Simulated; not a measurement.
**Nudged elastic band run: C$_{2}$H$_{2}$SSi**

input.yaml

```yaml
crystal:
  periodic: [false, false, false]
  atoms:
    - { symbol: C, position_ang: [0.206103, 0.196306, -0.776283] }
    - { symbol: C, position_ang: [0.450065, -1.077506, -0.419682] }
    - { symbol: S, position_ang: [0.095922, -0.457239, 1.25127] }
    - { symbol: Si, position_ang: [-1.20816, 1.120489, 0.134693] }
    - { symbol: H, position_ang: [0.809388, -2.055545, -0.765697] }
    - { symbol: H, position_ang: [-0.353328, 2.273485, 0.575699] }
basis:
  gaussian: { orbitals: STO-3G }
hamiltonian:
  xc: pbe
neb:
  order_check: false
  images: 1
  f_tol: 0.05
  max_iterations: 60
  climbing: true
  final_atoms:
    - { symbol: C, position_ang: [0.01856298, 0.73586473, -0.32465881] }
    - { symbol: C, position_ang: [0.35146616, -0.564274, -0.18779967] }
    - { symbol: S, position_ang: [-0.60406674, -1.23750529, 1.23068862] }
    - { symbol: Si, position_ang: [-1.24504796, 0.84043445, 1.14138558] }
    - { symbol: H, position_ang: [1.05680136, -1.19560324, -0.770819] }
    - { symbol: H, position_ang: [0.4222742, 1.42107333, -1.08879673] }
  initial_path:
    images:
      - { positions_ang: [[0.206103, 0.196306, -0.776283], [0.450065, -1.077506, -0.419682], [0.095922, -0.457239, 1.25127], [-1.20816, 1.120489, 0.134693], [0.809388, -2.055545, -0.765697], [-0.353328, 2.273485, 0.575699]] }
      - { positions_ang: [[0.1119217, 0.36584217, -0.47264959], [0.40460532, -0.89626787, -0.38542848], [-0.0548114, -0.63127118, 1.31805041], [-1.31114326, 1.24297781, 0.36863976], [0.91129193, -1.72905611, -0.80691445], [-0.0618743, 1.64776519, -0.02169764]] }
      - { positions_ang: [[0.01856298, 0.73586473, -0.32465881], [0.35146616, -0.564274, -0.18779967], [-0.60406674, -1.23750529, 1.23068862], [-1.24504796, 0.84043445, 1.14138558], [1.05680136, -1.19560324, -0.770819], [0.4222742, 1.42107333, -1.08879673]] }
```

Run as:

```bash
$ dft run input.yaml --threads 1 --pin off --max-ram 2048MiB --backend cpu --events-out ev --progress --plain --runs-dir out
```

Output, in part (warnings, iteration lines, the closing report on the highest movable image, with atoms numbered from 0):

```
NEB end point (image 0): max|allowed force component| = 8.931e-3 eV/Å (the criterion of neb.relax_end_points is 1.000e-2)
NEB end point (image 2): max|allowed force component| = 5.732e-3 eV/Å (the criterion of neb.relax_end_points is 1.000e-2)
NEB iter   1: max|band force component| = 6.302e0 eV/Å  barrier→ = 3.4219 eV  barrier← = 5.6109 eV  Δτ_max = 0.1937 Å  (73 SCF iters)
NEB iter   2: max|band force component| = 3.432e0 eV/Å  barrier→ = 2.5790 eV  barrier← = 4.7681 eV  Δτ_max = 0.2000 Å  (33 SCF iters)
NEB iter   3: max|band force component| = 2.295e0 eV/Å  barrier→ = 2.0838 eV  barrier← = 4.2728 eV  Δτ_max = 0.1431 Å  (32 SCF iters)
NEB iter   4: max|band force component| = 1.437e0 eV/Å  barrier→ = 1.7439 eV  barrier← = 3.9330 eV  Δτ_max = 0.1888 Å  (33 SCF iters)
NEB iter   5: max|band force component| = 1.984e0 eV/Å  barrier→ = 1.2734 eV  barrier← = 3.4625 eV  Δτ_max = 0.0989 Å  (34 SCF iters)
NEB iter   6: max|band force component| = 1.591e0 eV/Å  barrier→ = 1.0473 eV  barrier← = 3.2364 eV  Δτ_max = 0.1953 Å  (28 SCF iters)
NEB iter   7: max|band force component| = 9.554e-1 eV/Å  barrier→ = 0.8803 eV  barrier← = 3.0694 eV  Δτ_max = 0.1518 Å  (34 SCF iters)
NEB iter   8: max|band force component| = 1.399e0 eV/Å  barrier→ = 0.7367 eV  barrier← = 2.9257 eV  Δτ_max = 0.0750 Å  (34 SCF iters)
NEB iter   9: max|band force component| = 1.032e0 eV/Å  barrier→ = 0.6265 eV  barrier← = 2.8155 eV  Δτ_max = 0.1484 Å  (29 SCF iters)
NEB iter  10: max|band force component| = 6.794e-1 eV/Å  barrier→ = 0.5518 eV  barrier← = 2.7409 eV  Δτ_max = 0.1822 Å  (35 SCF iters)
NEB iter  11: max|band force component| = 1.169e0 eV/Å  barrier→ = 0.4934 eV  barrier← = 2.6824 eV  Δτ_max = 0.0189 Å  (35 SCF iters)
NEB iter  12: max|band force component| = 4.687e-1 eV/Å  barrier→ = 0.4810 eV  barrier← = 2.6701 eV  CI = image 1  Δτ_max = 0.0965 Å  (29 SCF iters)
NEB iter  13: max|band force component| = 8.628e-1 eV/Å  barrier→ = 0.5308 eV  barrier← = 2.7199 eV  CI = image 1  Δτ_max = 0.0492 Å  (28 SCF iters)
NEB iter  14: max|band force component| = 4.396e-1 eV/Å  barrier→ = 0.5190 eV  barrier← = 2.7081 eV  CI = image 1  Δτ_max = 0.0966 Å  (28 SCF iters)
NEB iter  15: max|band force component| = 3.001e-1 eV/Å  barrier→ = 0.5271 eV  barrier← = 2.7162 eV  CI = image 1  Δτ_max = 0.0116 Å  (30 SCF iters)
NEB iter  16: max|band force component| = 1.416e-1 eV/Å  barrier→ = 0.5216 eV  barrier← = 2.7107 eV  CI = image 1  Δτ_max = 0.0183 Å  (29 SCF iters)
NEB iter  17: max|band force component| = 4.830e-2 eV/Å  barrier→ = 0.5206 eV  barrier← = 2.7096 eV  CI = image 1  Δτ_max = 0.0000 Å  (55 SCF iters)
Total energy: -20565.83278682 eV, -755.7804148934 hartree
Atom 0 at    -0.948916    -0.418557    -0.677536 Å, force     0.020146    -0.013527    -0.007214 eV/Å
Atom 1 at     0.323697    -0.804707    -0.361226 Å, force    -0.048262     0.024668     0.003811 eV/Å
Atom 2 at    -0.287424    -0.653782     1.335045 Å, force     0.016464    -0.004500    -0.003589 eV/Å
Atom 3 at    -0.912561     1.340370     0.393990 Å, force    -0.005839    -0.002825    -0.000420 eV/Å
Atom 4 at     1.298713    -1.128592    -0.764047 Å, force     0.008202    -0.005982     0.005807 eV/Å
Atom 5 at     0.526481     1.665258     0.073774 Å, force     0.009289     0.002166     0.001604 eV/Å
Dipole moment:     0.307181    -0.058972     0.158749 e Å
```

It converged. Neighbouring images differ by up to 2.7 eV, so the band resolves the path poorly. The order of the stationary point at the top wasn't checked. A band with more images between the same ends climbed to 1.83 eV, so this one has probably stepped over the top. So few images can step over the top or miss a turn of the path. The orbitals stay closed-shell, which can raise the energy where a bond breaks towards radicals; this wasn't checked here. Limits of this set-up: minimal basis.

Final band (atoms are numbered from 1 in the order of the input):

```tsv
image	path coordinate (Å)	energy (kcal/mol)	Si4–H6 (Å)	C1–H6 (Å)
0	0.00	0.0	1.50	2.54
1	2.14	12.0	1.51	2.66
2	4.43	-50.5	2.84	1.10
```

The run took 27 s on 1 thread of Intel(R) Xeon(R) Platinum 8259CL CPU @ 2.50GHz (Skylake/Cascade Lake), on a shared host, peak memory 0.1 GiB.
